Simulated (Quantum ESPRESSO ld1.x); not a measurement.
Input (ld1.x (Quantum ESPRESSO 7.5)):

```
 &input
    atom='Pa',
    iswitch=1,
    rel=1,
    lsd=1,
    dft='PZ',
    config='[Kr] 4d4 5s0 5p0',
    verbosity='high',
    prefix='ld1',
    max_out_wfc=37,
    file_charge='ld1.rho',
 /
```

Command: `OMP_NUM_THREADS=1 ld1.x < ld1.in > ld1.out`

Output:

```
     Program LD1 v.7.5 starts

     --------------------------- All-electron run ----------------------------

     scalar relativistic calculation

     atomic number is 91.00
     dft =PZ   lsd =1 sic =0 latt =0  beta=0.20 tr2=1.0E-14
     Exchange-correlation= PZ
                           (   1   1   0   0   0   0   0)
     mesh =2141 r(mesh) = 100.39782 a.u. xmin = -8.00 dx = 0.00800
     1 Ry =  13.60569312 eV, c = 137.03599908

     n l     nl                  e(Ry)          e(Ha)          e(eV)
     1 0     1S 1( 1.00)   -8496.653186394   -4248.326593197-115602.8558266
     2 0     2S 1( 1.00)   -1739.448091229    -869.724045615 -23666.3969326
     2 1     2P 1( 3.00)   -1482.356270334    -741.178135167 -20168.4845131
     3 0     3S 1( 1.00)    -576.229314379    -288.114657190  -7839.9992199
     3 1     3P 1( 3.00)    -504.228366741    -252.114183370  -6860.3764218
     4 0     4S 1( 1.00)    -264.658923151    -132.329461575  -3600.8680907
     4 1     4P 1( 3.00)    -238.364632075    -119.182316038  -3243.1160354
     3 2     3D 1( 5.00)    -442.604289080    -221.302144540  -6021.9381321
     4 2     4D 1( 4.00)    -213.965792812    -106.982896406  -2911.1529158
     5 0     5S 1( 0.00)    -150.761427989     -75.380713995  -2051.2137240
     5 1     5P 1( 0.00)    -138.820299651     -69.410149826  -1888.7463963
     1 0     1S 2( 1.00)   -8496.632897769   -4248.316448884-115602.5797858
     2 0     2S 2( 1.00)   -1739.020374361    -869.510187180 -23660.5775482
     2 1     2P 2( 3.00)   -1481.980336135    -740.990168067 -20163.3696678
     3 0     3S 2( 1.00)    -575.934346928    -287.967173464  -7835.9859833
     3 1     3P 2( 3.00)    -503.910764710    -251.955382355  -6856.0552260
     4 0     4S 2( 1.00)    -263.662589825    -131.831294913  -3587.3122852
     4 1     4P 2( 3.00)    -237.386655996    -118.693327998  -3229.8099930
     3 2     3D 2( 5.00)    -442.205143290    -221.102571645  -6016.5074770
     4 2     4D 2( 0.00)    -212.982067676    -106.491033838  -2897.7686535
     5 0     5S 2( 0.00)    -150.269180193     -75.134590096  -2044.5163515
     5 1     5P 2( 0.00)    -138.374057227     -69.187028614  -1882.6749588

     final scf error:  6.7E-15 reached in  28 iterations

     Etot =  -50607.618474 Ry,  -25303.809237 Ha, -688551.726640 eV
     Total magnetization:    4.00 Bohr mag.

     Ekin =   59937.832917 Ry,   29968.916459 Ha,  815495.761126 eV
     Encl = -119918.623848 Ry,  -59959.311924 Ha,-1631575.995812 eV
     Eh   =   10055.634144 Ry,    5027.817072 Ha,  136813.872322 eV
     Exc  =    -682.461687 Ry,    -341.230843 Ha,   -9285.364276 eV

     normalization and overlap integrals

     s(1S/1S) =  1.000000  <r> =   0.0139  <r2> =    0.0003  r(max) =   0.0083
     s(1S/2S) = -0.052731
     s(1S/3S) = -0.023296
     s(1S/4S) = -0.012936
     s(1S/5S) = -0.008386
     s(2S/2S) =  1.000000  <r> =   0.0582  <r2> =    0.0040  r(max) =   0.0491
     s(2S/3S) = -0.015317
     s(2S/4S) = -0.008058
     s(2S/5S) = -0.005135
     s(2P/2P) =  1.000000  <r> =   0.0541  <r2> =    0.0036  r(max) =   0.0418
     s(2P/3P) = -0.011604
     s(2P/4P) = -0.005957
     s(2P/5P) = -0.003798
     s(3S/3S) =  1.000000  <r> =   0.1488  <r2> =    0.0253  r(max) =   0.1388
     s(3S/4S) = -0.006031
     s(3S/5S) = -0.003628
     s(3P/3P) =  1.000000  <r> =   0.1522  <r2> =    0.0269  r(max) =   0.1410
     s(3P/4P) = -0.005102
     s(3P/5P) = -0.003055
     s(4S/4S) =  1.000000  <r> =   0.3003  <r2> =    0.1015  r(max) =   0.2944
     s(4S/5S) = -0.002922
     s(4P/4P) =  1.000000  <r> =   0.3145  <r2> =    0.1120  r(max) =   0.3089
     s(4P/5P) = -0.002587
     s(3D/3D) =  1.000000  <r> =   0.1379  <r2> =    0.0221  r(max) =   0.1145
     s(3D/4D) = -0.003861
     s(4D/4D) =  1.000000  <r> =   0.3124  <r2> =    0.1116  r(max) =   0.3040
     s(5S/5S) =  1.000000  <r> =   0.5147  <r2> =    0.2962  r(max) =   0.5279
     s(5P/5P) =  1.000000  <r> =   0.5399  <r2> =    0.3272  r(max) =   0.5583
     s(1S/1S) =  1.000000  <r> =   0.0139  <r2> =    0.0003  r(max) =   0.0083
     s(1S/2S) = -0.052736
     s(1S/3S) = -0.023299
     s(1S/4S) = -0.012931
     s(1S/5S) = -0.008362
     s(2S/2S) =  1.000000  <r> =   0.0582  <r2> =    0.0040  r(max) =   0.0491
     s(2S/3S) = -0.015322
     s(2S/4S) = -0.008056
     s(2S/5S) = -0.005121
     s(2P/2P) =  1.000000  <r> =   0.0541  <r2> =    0.0036  r(max) =   0.0418
     s(2P/3P) = -0.011609
     s(2P/4P) = -0.005950
     s(2P/5P) = -0.003787
     s(3S/3S) =  1.000000  <r> =   0.1488  <r2> =    0.0253  r(max) =   0.1388
     s(3S/4S) = -0.006030
     s(3S/5S) = -0.003619
     s(3P/3P) =  1.000000  <r> =   0.1521  <r2> =    0.0268  r(max) =   0.1410
     s(3P/4P) = -0.005099
     s(3P/5P) = -0.003048
     s(4S/4S) =  1.000000  <r> =   0.3004  <r2> =    0.1016  r(max) =   0.2944
     s(4S/5S) = -0.002914
     s(4P/4P) =  1.000000  <r> =   0.3147  <r2> =    0.1122  r(max) =   0.3089
     s(4P/5P) = -0.002579
     s(3D/3D) =  1.000000  <r> =   0.1378  <r2> =    0.0221  r(max) =   0.1145
     s(3D/4D) = -0.003858
     s(4D/4D) =  1.000000  <r> =   0.3126  <r2> =    0.1118  r(max) =   0.3040
     s(5S/5S) =  1.000000  <r> =   0.5158  <r2> =    0.2974  r(max) =   0.5321
     s(5P/5P) =  1.000000  <r> =   0.5413  <r2> =    0.3288  r(max) =   0.5583

     ------------------------ End of All-electron run ------------------------
```

Run on one thread of a shared host, so times are rough (Intel(R) Xeon(R) Processor @ 2.60GHz): 0.84 s of CPU time, 0.89 s wall, 28 iterations on 2141 mesh points.
